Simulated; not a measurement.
`Sc1ccc(C#Cc2ccc(C#Cc3ccccc3)cc2)cc1`, 37 atoms. Hardware: 2 threads of AMD EPYC 7R13 on a shared host and a share (18 GiB) of an NVIDIA H100 80GB HBM3.

Correlated methods freeze 27 core orbitals. Single mean-field runs in def2-TZVP are fitted with def2-universal-jkfit.

**Question.** How many basis functions does each of these runs have, and roughly what does it cost? RPA@PBE/def2-SVP, charge 0 singlet, energy, from earlier orbitals; r2SCAN-D4/def2-SVP, charge 1 doublet, relaxation, 26 steps; CAM-B3LYP-D4/def2-TZVP, charge 0 singlet, energy, from earlier orbitals; PBE-D4/def2-TZVP, charge 0 triplet at the geometry of the charge 0 singlet, energy, from earlier orbitals; PBE0-D4/def2-TZVP, charge -1 doublet at the geometry of the charge 0 singlet, energy; PBE-D4/def2-TZVP, charge -1 doublet at the geometry of the charge 0 singlet, energy, from earlier orbitals; PBE0-D4/def2-TZVP, charge 0 triplet at the geometry of the charge 0 singlet, energy; PBE0-D4/def2-TZVP, charge 1 doublet, energy, from earlier orbitals; PBE0-D4/def2-TZVP, charge 0 singlet, energy and forces, from earlier orbitals; PBE0-D4/def2-SVP, charge 0 singlet, energy, from earlier orbitals; MP2/def2-SVP, charge 0 singlet, energy, from earlier orbitals; r2SCAN-D4/def2-SVP, charge 0 singlet, relaxation, 6 steps.

**Answer.** Other jobs shared the machine, so times can vary by a factor of up to 3.

```
                                                                                                       run  functions  fitting or Cholesky vectors  wall time  peak host memory (GiB)
                                             MP2/def2-SVP, charge 0 singlet, energy, from earlier orbitals        396                         4089       11 s                       1
 PBE-D4/def2-TZVP, charge 0 triplet at the geometry of the charge 0 singlet, energy, from earlier orbitals        803                         2030       11 s                     1.4
                                         RPA@PBE/def2-SVP, charge 0 singlet, energy, from earlier orbitals        396                         4089       11 s                     1.9
                                         PBE0-D4/def2-SVP, charge 0 singlet, energy, from earlier orbitals        396                         4496       11 s                     1.1
                                   CAM-B3LYP-D4/def2-TZVP, charge 0 singlet, energy, from earlier orbitals        803                         2030       12 s                     1.1
                             PBE0-D4/def2-TZVP, charge 0 singlet, energy and forces, from earlier orbitals        803                         2030       15 s                     1.2
                                        PBE0-D4/def2-TZVP, charge 1 doublet, energy, from earlier orbitals        803                         2030       21 s                     1.2
                       PBE0-D4/def2-TZVP, charge 0 triplet at the geometry of the charge 0 singlet, energy        803                         2030       23 s                     1.4
PBE-D4/def2-TZVP, charge -1 doublet at the geometry of the charge 0 singlet, energy, from earlier orbitals        803                         2030       24 s                     1.4
                      PBE0-D4/def2-TZVP, charge -1 doublet at the geometry of the charge 0 singlet, energy        803                         2030       37 s                     1.4
                                                 r2SCAN-D4/def2-SVP, charge 0 singlet, relaxation, 6 steps        396                         4493       39 s                     1.1
                                                r2SCAN-D4/def2-SVP, charge 1 doublet, relaxation, 26 steps        396                         4493    3.3 min                     1.1
```
